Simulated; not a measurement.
Values are calculated unless marked as measured or tabulated.
Species: Po IV. Configuration: [Hg] 6p1 (the NIST ground configuration).

Code: a radial shooting solver on a logarithmic mesh with Libxc functionals. Model: Dirac Kohn-Sham, PBE, spin-unpolarised, spherical densities, point nucleus; open shells fill j = l - 1/2 first.

Energy parts (eV):
part                       energy
total                  -605342.20
kinetic                 711560.41
electron-nucleus      -1535511.57
Hartree                 229664.36
exchange-correlation    -11055.40

Orbitals (lengths in bohr, moments of r in powers of bohr):
| orbital | occ. | eigenvalue (eV) | <1/r> | small-component weight |
|---|---|---|---|---|
| 1s1/2 | 2 | -93143.40 | 105.4 | 1.03e-01 |
| 2s1/2 | 2 | -16818.15 | 26.16 | 2.40e-02 |
| 2p1/2 | 2 | -16164.20 | 26.08 | 2.40e-02 |
| 2p3/2 | 4 | -13707.15 | 20.52 | 2.10e-02 |
| 3s1/2 | 2 | -4102.842 | 9.581 | 8.09e-03 |
| 3p1/2 | 2 | -3807.681 | 9.484 | 8.04e-03 |
| 3p3/2 | 4 | -3255.623 | 8.026 | 7.15e-03 |
| 3d3/2 | 4 | -2774.939 | 7.927 | 7.04e-03 |
| 3d5/2 | 6 | -2658.406 | 7.608 | 6.80e-03 |
| 4s1/2 | 2 | -976.1478 | 4.077 | 2.82e-03 |
| 4p1/2 | 2 | -847.3168 | 3.966 | 2.72e-03 |
| 4p3/2 | 4 | -710.3559 | 3.462 | 2.38e-03 |
| 4d3/2 | 4 | -501.5845 | 3.269 | 2.17e-03 |
| 4d5/2 | 6 | -476.0365 | 3.157 | 2.09e-03 |
| 4f5/2 | 6 | -204.5429 | 2.836 | 1.73e-03 |
| 5s1/2 | 2 | -199.9141 | 1.720 | 7.90e-04 |
| 4f7/2 | 8 | -198.5645 | 2.794 | 1.70e-03 |
| 5p1/2 | 2 | -154.5986 | 1.600 | 7.01e-04 |
| 5p3/2 | 4 | -127.4387 | 1.415 | 5.91e-04 |
| 5d3/2 | 4 | -63.5676 | 1.150 | 4.06e-04 |
| 5d5/2 | 6 | -60.0822 | 1.109 | 3.83e-04 |
| 6s1/2 | 2 | -43.2134 | 0.6709 | 1.54e-04 |
| 6p1/2 | 1 | -32.3481 | 0.5788 | 1.17e-04 |
| 6p3/2 | 0 | -28.7309 | 0.5201 | 9.75e-05 |

The highest occupied level is 6p1/2 at -32.348 eV. For comparison, the ionisation energy in NIST's Atomic Spectra Database is 36 eV (theoretical). In exact Kohn-Sham theory the highest level is minus the ionisation energy, but local and semilocal functionals leave it too shallow, through self-interaction and a potential that decays too fast; potentials with the right tail come closer. The density falls to 0.001 e/bohr^3 at r = 3.61 bohr. Summed over all electrons, <r^2> = 43.60 bohr^2, which gives a Langevin (diamagnetic) susceptibility term of -34.5 x 10^-6 cm^3/mol.

Beside tabulated values, note that spin-unpolarised runs miss the spin-polarisation part of the exchange energy of open shells.

Run time: the run behind this took 0.25 s of wall time on one thread (processor not recorded).
